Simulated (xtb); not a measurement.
Au, charge +1, quintet (GFN-xTB shapes and energies of metal compounds can be far from the true ones) (another spin typed on purpose, not shown lowest); GFN0-xTB (xtb).

Here is a job for xtb.
```
$ xtb mol.xyz --gfn 0 --chrg 1 --uhf 4 --json

# file mol.xyz
1

Au     0.00000000     0.00000000     0.00000000
```

**Question.** What does xtb print? Leave out banner, timings and long lists.

**Answer.** 
```
   ID    Z sym.   atoms
    1   79 Au     1

           -------------------------------------------------
          |                Calculation Setup                |
           -------------------------------------------------

           -------------------------------------------------
          |                 G F N 0 - x T B                 |
           -------------------------------------------------

          ...................................................
          :                      SETUP                      :
          :.................................................:
          :  # basis functions                  10          :
          :  # atomic orbitals                   9          :
          :  # shells                            3          :
          :  # electrons                        10          :
          :  electronic temp.          300.0000000     K    :
          :  accuracy                    1.0000000          :
          :  -> integral cutoff          0.2500000E+02      :
          :  -> integral neglect         0.1000000E-07      :
          ...................................................

         :::::::::::::::::::::::::::::::::::::::::::::::::::::
         ::                     SUMMARY                     ::
         :::::::::::::::::::::::::::::::::::::::::::::::::::::
         :: total energy              -2.475079339525 Eh    ::
         :: gradient norm              0.000000000000 Eh/a0 ::
         :: HOMO-LUMO gap              0.000000000000 eV    ::
         ::.................................................::
         :: H0 energy                 -4.255399357015 Eh    ::
         :: repulsion energy           0.000000000000 Eh    ::
         :: electrostat energy         1.780320017490 Eh    ::
         :: -> Gsolv                   0.000000000000 Eh    ::
         ::    -> Gsasa                0.000000000000 Eh    ::
         ::    -> Gshift               0.000000000000 Eh    ::
         :: dispersion energy          0.000000000000 Eh    ::
         :: short-range corr.          0.000000000000 Eh    ::
         :: add. restraining           0.000000000000 Eh    ::
         :: total charge               1.000000000000 e     ::
         :::::::::::::::::::::::::::::::::::::::::::::::::::::

           -------------------------------------------------
          |                Property Printout                |
           -------------------------------------------------

    * Orbital Energies and Occupations

         #    Occupation            Energy/Eh            Energy/eV
      -------------------------------------------------------------
         1        1.6000           -0.4851658             -13.2020
         2        1.6000           -0.4851658             -13.2020
         3        1.6000           -0.4851658             -13.2020
         4        1.6000           -0.4851658             -13.2020
         5        1.6000           -0.4851658             -13.2020
         6        1.0000           -0.2267687              -6.1707
         7        0.3333           -0.1422934              -3.8720 (HOMO)
         8        0.3333           -0.1422934              -3.8720 (LUMO)
         9        0.3333           -0.1422934              -3.8720
      -------------------------------------------------------------
                  HL-Gap            0.0000000 Eh            0.0000 eV
             Fermi-level            0.0000000 Eh            0.0000 eV

     #   Z          covCN         q      C6AA      α(0)
     1  79 Au       0.000     1.000   259.623    32.666

 Mol. C6AA /au·bohr⁶  :        259.623304
 Mol. C8AA /au·bohr⁸  :      25364.253439
 Mol. α(0) /au        :         32.665514

Wiberg/Mayer (AO) data.
largest (>0.10) Wiberg bond orders for each atom

 ---------------------------------------------------------------------------
     #   Z sym  total        # sym  WBO       # sym  WBO       # sym  WBO
 ---------------------------------------------------------------------------
     1  79 Au   0.000
 ---------------------------------------------------------------------------

 dipole moment from electron density (au)
     X       Y       Z
   0.0000   0.0000   0.0000  total (Debye):    0.000

           -------------------------------------------------
          | TOTAL ENERGY               -2.475079339525 Eh   |
          | GRADIENT NORM               0.000000000000 Eh/α |
          | HOMO-LUMO GAP               0.000000000000 eV   |
           -------------------------------------------------

normal termination of xtb
```
